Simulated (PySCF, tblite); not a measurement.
Isomers of C2H7NSSi2, one GFN2-xTB conformer each. Single-point energies are computed at PBE0/pcSseg-1 (PySCF, gas phase, no added dispersion term), electronic only.

Question: Rank them by PBE0/pcSseg-1 energy, lowest first (kJ/mol).
A. `[CH3:1][Si@@:2]([SiH3:3])([SH:4])[C:5]#[N:6]` with C1–Si2–S4–H 166°
B. `[CH:1]#[C:2][SiH2:3][S:4][SiH2:5][NH2:6]` with C2–Si3–S4–Si5 -60°, Si3–S4–Si5–N6 -176°, S4–Si5–N6–H -172° and -28°
C. `[N:1]#[C:2][SiH2:3][CH2:4][S:5][SiH3:6]` with C2–Si3–C4–S5 180°, Si3–C4–S5–Si6 180°

Answer: A (0.0), B (58.2), C (78.2).

As drawn, the lowest has an S–H bond and an Si–Si bond, which the highest lacks. GFN2-xTB itself gives, in the same order: 103.4, 0.0, 69.9. GFN2-xTB puts C#C[SiH2]S[SiH2]N lowest instead; measured from each level's own lowest isomer, the values differ by up to 103.4 kJ/mol (C[Si@@]([SiH3])(S)C#N: 103.4 against 0.0).

Question: Which frontier levels, dipoles and rotational constants go with these structures?

Answer: 
| SMILES | HOMO (eV, PBE0/pcSseg-1) | LUMO (eV) | dipole (D) | A, B, C (MHz) |
| --- | --- | --- | --- | --- |
| C[Si@@]([SiH3])(S)C#N | -7.69 | -1.10 | 3.50 | 1612, 1429, 1118 |
| C#C[SiH2]S[SiH2]N | -7.28 | -0.52 | 2.07 | 3164, 1038, 854.6 |
| N#C[SiH2]CS[SiH3] | -7.28 | -0.79 | 3.23 | 5543, 667.6, 606.6 |

Question: What happens when harmonic zero-point energies from GFN2-xTB frequencies are added?

Answer: 
| SMILES | ZPE (kJ/mol) | electronic (kJ/mol) | with ZPE (kJ/mol) |
| --- | --- | --- | --- |
| C[Si@@]([SiH3])(S)C#N | 204.7 | 0.0 | 0.0 |
| C#C[SiH2]S[SiH2]N | 207.2 | 58.2 | 60.7 |
| N#C[SiH2]CS[SiH3] | 202.5 | 78.2 | 76.0 |

The zero-point energies span 4.7 kJ/mol. The order is unchanged.

Question: As an exercise, what shares would exp(−E/RT) give at 2000 K from these electronic energies alone (no entropy, no degeneracies)?

Answer: RT = 16.629 kJ/mol: C[Si@@]([SiH3])(S)C#N 96.2 %, C#C[SiH2]S[SiH2]N 2.9 %, N#C[SiH2]CS[SiH3] 0.9 %.

Wall time of the runs with 13 atoms in the input: PBE0/pcSseg-1 NMR shielding in PySCF (3 runs), 21 to 60 s each. They ran on one thread of various Arm Neoverse and Intel Xeon processors. The times give a sense of scale. The hosts were shared with other jobs, which can slow a run.
